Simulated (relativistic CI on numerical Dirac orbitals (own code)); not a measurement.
## Mc⁹⁰⁺: q coefficients and field-shift factors

Computed by Dirac-Coulomb-Breit CI, orbitals from a KLI potential per configuration, derivatives by finite differences, unscaled Slater integrals, QED left out (own radial code, finite nucleus).

Configurations in the expansion (outside the closed core [Ne]): 3s²3p⁶3d⁷, 3s²3p⁵3d⁸, 3s²3p⁴3d⁹, 3s3p⁶3d⁸, 3p⁶3d⁹, 3s²3p⁶3d⁶4s, 3s3p⁵3d⁹, 3s²3p⁶3d⁶4p. Levels of other configurations are missing.

With x = (α/α₀)² − 1 an excitation energy changes as ω = ω₀ + qx; K = 2q/ω₀ is the relative enhancement. Terms are leading LS components, so labels can repeat. The field-shift factor is F = δν/δ⟨r²⟩ for the transition from the lowest level.

Lowest level 3s²3p⁶3d⁷ ⁴F9/2.

| Level | ω₀ (cm⁻¹) | q (cm⁻¹) | F (GHz/fm²) |
| --- | --- | --- | --- |
| 3s²3p⁶3d⁷ ²P3/2 | 207503 | 44810 | 7.63 |
| 3s²3p⁶3d⁷ ²D5/2 | 329985 | 57140 | 29.2 |
| 3s²3p⁶3d⁷ ⁴F7/2 | 4393942 | 4.669e+06 | 1580 |
| 3s²3p⁶3d⁷ ⁴F9/2 | 4457548 | 4.633e+06 | 1580 |
| 3s²3p⁶3d⁷ ⁴P3/2 | 4553392 | 4.699e+06 | 1590 |
| 3s²3p⁶3d⁷ ²H11/2 | 4561088 | 4.605e+06 | 1590 |
| 3s²3p⁶3d⁷ ⁴P5/2 | 4586880 | 4.692e+06 | 1590 |
| 3s²3p⁶3d⁷ ²P1/2 | 4591746 | 4.689e+06 | 1580 |
| 3s²3p⁶3d⁷ ²F7/2 | 4705149 | 4.659e+06 | 1590 |
| 3s²3p⁶3d⁷ ²F5/2 | 4758443 | 4.677e+06 | 1600 |
| 3s²3p⁶3d⁷ ²D3/2 | 5049949 | 4.714e+06 | 1630 |
| 3s²3p⁶3d⁷ ⁴F5/2 | 8877542 | 9.343e+06 | 3170 |
| 3s²3p⁶3d⁷ ⁴P3/2 | 8953352 | 9.359e+06 | 3160 |

At this charge energies of transitions that change n are usually good to better than 1 %, and those within a shell (Δn = 0) to a few per cent.

Problem. Which transition from the lowest level has the largest |K|?

Solution. 3s²3p⁶3d⁷ ⁴F7/2 at 4393942 cm⁻¹, K = 2.13.
